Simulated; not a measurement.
Correlation energies from several functionals, in hartree. Species: Sb3+ [Kr] 4d10 5s2; Cm3+ [Rn] 5f7. All-electron calculation, non-relativistic Kohn-Sham, PBE, spin-polarised, spherical densities, point nucleus. Program: a radial shooting solver on a logarithmic mesh with Libxc functionals. Every spin shell is full or empty, so the densities are truly spherical. Functionals are evaluated on that one density, not self-consistently.

| functional | Sb3+ | Cm3+ |
|---|---|---|
| PW92 | -4.7277 | -10.023 |
| VWN5 | -4.7484 | -10.062 |
| Wigner | -2.5873 | -4.9818 |
| PBE | -2.6226 | -5.9755 |
| LYP | -2.4954 | -5.1395 |
| PW91 | -2.8380 | -6.4023 |
| AM05 | -4.4068 | -9.4838 |
| OP (B88) | -2.4266 | -5.0635 |
| TPSS | -2.6253 | -5.9726 |
| revTPSS | -2.6548 | -6.0155 |
| SCAN | -2.6183 | -6.0261 |
| r2SCAN | -2.6337 | -6.0363 |
| B95 | -3.2237 | -7.4833 |

Time and hardware: of two timed runs behind this, the shorter needed 0.2 s of wall time and the longer 0.31 s, on one thread (processor not recorded).
